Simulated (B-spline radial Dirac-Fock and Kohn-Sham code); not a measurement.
Ionisation of each subshell: Cl⁴⁺

System: the Cl⁴⁺ ion in the configuration 1s2 2s2 2p6 3s2 3p1, inside a Watson sphere of charge -4 and radius 2.4 Å (a model of the Madelung potential; inside it an electron's potential energy is raised by 24.0 eV); nuclear rms radius 3.3654 fm (A = 35).

Calculated with a radial atomic solver, using Dirac-Fock energy differences between relaxed states, corrected for Breit and QED terms. Correlation energy is missing from these numbers. Energies are counted from the vacuum level.

All terms are in eV, carry their sign (relaxation lowers the binding energy) and add up to the binding energy; ⟨r⟩ is the mean radius of the orbital in the initial state.

| subshell | −ε (Koopmans) | relaxation | Breit | QED | binding energy | ⟨r⟩ (bohr) |
| --- | --- | --- | --- | --- | --- | --- |
| K (1s) | 2907.4 | -24.57 | -1.94 | -0.82 | 2880.1 | 0.091 |
| L1 (2s) | 330.2 | -4.65 | -0.10 | -0.07 | 325.4 | 0.438 |
| L2 (2p1/2) | 260.4 | -5.72 | -0.17 | 0.01 | ? | 0.402 |
| L3 (2p3/2) | 258.6 | -5.65 | -0.09 | 0.01 | 252.9 | 0.404 |
| M1 (3s) | 55.96 | -0.35 | -0.01 | -0.01 | 55.59 | 1.364 |
| M2,3 (3p) | 42.98 | -0.25 | -0.01 | 0.00 | 42.72 | 1.456 |

Question: Which binding energy belongs in the row of L2 (2p1/2)?

Answer: 254.6 eV, the sum of the terms in that row (to rounding).

For the deepest level, K (1s), the Breit terms make up -0.067 % of the binding energy, QED -0.029 % and orbital relaxation -0.853 %.

Spin-orbit splittings: 2p 1.64 eV.
